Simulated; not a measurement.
No+, configuration [Rn] 5f14 7s1. Method: Dirac Kohn-Sham, PBEsol, spin-unpolarised, spherical densities, point nucleus; computed with a radial shooting solver on a logarithmic mesh with Libxc functionals.

Spin-orbit splittings of the eigenvalues, e(l+1/2) - e(l-1/2), with zeta = 2 splitting/(2l+1) and mean radii in bohr:

shell  occ.  splitting (eV)  zeta (eV)  <r> j=l-1/2  <r> j=l+1/2
2p        6            6497       4331      0.03803      0.04975
3p        6            1537       1025       0.1168       0.1378
3d       10           289.9      116.0       0.1180       0.1240
4p        6           421.1      280.7       0.2665       0.3061
4d       10           73.66      29.46       0.2992       0.3104
4f       14           20.70      5.916       0.2921       0.2974
5p        6           111.1      74.09       0.5609       0.6439
5d       10           16.25      6.499       0.7008       0.7290
5f       14           2.335     0.6672        1.036        1.081
6p        6           16.58      11.05        1.347        1.647

Time and hardware: the run behind this took 0.31 s of wall time on one thread (processor not recorded).
